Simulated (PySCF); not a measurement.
Species: ZrCp2Cl2, C₁₀H₁₀Cl₂Zr (singlet state).
Structure used (PBE0-D3(BJ)/def2-SVP), in Å, numbered top down from 1:
```
atom  x, y, z in Å
Zr1    0.681   -0.035   -0.001
C2    -1.337    0.230    1.470
C3    -0.412    1.216    1.878
C4     0.702    0.556    2.463
C5     0.472   -0.830    2.396
C6    -0.778   -1.041    1.759
H7    -2.308    0.412    1.014
H8    -0.530    2.294    1.771
H9     1.595    1.042    2.852
H10    1.157   -1.609    2.725
H11   -1.238   -2.008    1.557
C12   -1.205   -0.610   -1.534
C13   -0.057   -1.184   -2.121
C14    0.805   -0.133   -2.521
C15    0.174    1.093   -2.210
C16   -1.059    0.806   -1.583
H17   -2.060   -1.154   -1.135
H18    0.152   -2.248   -2.214
H19    1.791   -0.251   -2.966
H20    0.590    2.084   -2.378
H21   -1.782    1.541   -1.232
Cl22   2.313    1.742   -0.007
Cl23   2.193   -1.923   -0.004
```

The calculation used PBE0-D3(BJ)/def2-SVP geometry optimisation, gas phase, def2 core potentials past Kr (PySCF 2.14.0).

**Question.** Which atoms are bound to Zr1, and at what distances?

**Answer.** 12 atoms: Cl22 2.412 Å, Cl23 2.419 Å, C16 2.497 Å, C6 2.498 Å, C12 2.498 Å, C3 2.509 Å, C2 2.511 Å, C13 2.522 Å, C14 2.525 Å, C15 2.531 Å, C4 2.534 Å, C5 2.535 Å. The nearest atom not counted as bound is H11, at 3.16 Å (others tie with it).

**Question.** List the angles at Zr1, the widest 15.

**Answer.** 
| angle | degrees | distance of the outer atoms (Å) |
| --- | --- | --- |
| C4–Zr1–C14 | 168.3 | 5.03 |
| C5–Zr1–C15 | 161.6 | 5.00 |
| C5–Zr1–C14 | 159.3 | 4.98 |
| C4–Zr1–C13 | 157.8 | 4.96 |
| C3–Zr1–C14 | 142.1 | 4.76 |
| C4–Zr1–C15 | 138.3 | 4.73 |
| C3–Zr1–C13 | 136.8 | 4.68 |
| C6–Zr1–C14 | 135.7 | 4.65 |
| C16–Zr1–Cl23 | 134.2 | 4.53 |
| C6–Zr1–Cl22 | 133.9 | 4.52 |
| C12–Zr1–Cl22 | 132.8 | 4.50 |
| C6–Zr1–C15 | 132.6 | 4.61 |
| C3–Zr1–Cl23 | 131.5 | 4.49 |
| C4–Zr1–C12 | 131.1 | 4.58 |
| C5–Zr1–C16 | 130.4 | 4.57 |

**Question.** Describe the arrangement about Zr1 in numbers.

**Answer.** Angles from 32.2° to 168.3°. Some of the bound atoms are bonded to each other. The Zr–C distances aren't all alike: 2.497 to 2.535 Å.

**Question.** What are the other bond lengths?

**Answer.** C2–C3 and 4 like bonds 1.411 Å; C2–C6 and 4 like bonds 1.420 Å. (A selection.)

**Question.** Give some angles away from the centre.

**Answer.** Zr1–C2–C3 73.6°, C3–C2–C6 108.0°, Zr1–C3–C4 74.6°, Zr1–C5–C6 72.2°.

**Question.** What are the rotational constants (commonest isotopes, rigid rotor)?

**Answer.** A = 692.6, B = 569.5, C = 549.1 MHz: an asymmetric top.

Point group: near Cs, missed by 0.40 Å at most; the miss may be what the optimiser left on a soft mode. Charge 0, singlet. No PBE0-D3(BJ)/def2-SVP frequencies stand behind this structure, so it isn't proved a minimum.

The PBE0-D3(BJ)/def2-SVP geometry optimisation behind this (23 atoms in its input) needed 10 min of wall time on one thread of AMD EPYC 9R14, with a peak memory of 1.8 GiB. The host was shared with other jobs, which can slow a run.
